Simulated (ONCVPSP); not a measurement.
## Pseudopotential generation for manganese: ONCV, LDA (Perdew-Wang 92), fully relativistic.

* Element: Mn (Z = 25)
* Generator: ONCVPSP 4.0.1
* Type: optimised norm-conserving Vanderbilt (ONCV)
* Functional: LDA (Perdew-Wang 92)
* Relativity: fully relativistic
* Frozen core: [Ne]
* Valence charge: 15
* Reference configuration: 3s2 3p6 3d5 4s1 (charge +1)
* Partial waves: 3s+4s: rc 1.60 bohr, ncon 4, nbas 8, qcut 9.2 1/bohr, 2 projectors; 3p: rc 1.10 bohr, ncon 4, nbas 8, qcut 13.5 1/bohr, 2 projectors, debl 3.3 Ha; 3d: rc 1.25 bohr, ncon 4, nbas 9, qcut 13.9 1/bohr, 2 projectors, debl 3.7 Ha
* Local potential: polynomial inside 0.70 bohr (lpopt 5, dvloc0 -1 Ha)
* Core correction: Teter function, fcfact 4, rcfact 1.6

Open shells are filled in proportion to 2j + 1.

Task: Estimate the cutoffs (Ha) at which the residual kinetic energy of the hardest occupied pseudo-wave falls to 1 and 0.1 mHa per electron.

Result: 66 Ha and 76 Ha.

Task: Does the potential have ghost states?

Result: No bound ghost flagged; GHOST(+) flagged for s at 211.4 eV.

Task: Which valence shell sets the plane-wave cutoff?

Result: 3d: 66 Ha for 1 mHa per electron, against 41 Ha for 3p.

Task: Tests: 3s2 3p6 3d5 4s2; 3s2 3p6 3d5 4s0; 3s2 3p6 3d4 4s0; 3s2 3p6 3d5 4s0 4p2. Which has the largest error in its energy relative to the reference configuration, and how large is it?

Result: 3s2 3p6 3d4 4s0, with +6.9 meV (all-electron minus pseudo) on +48.69 eV.

Cost: the ONCVPSP run behind this took 7.3 s on one thread (processor not recorded).
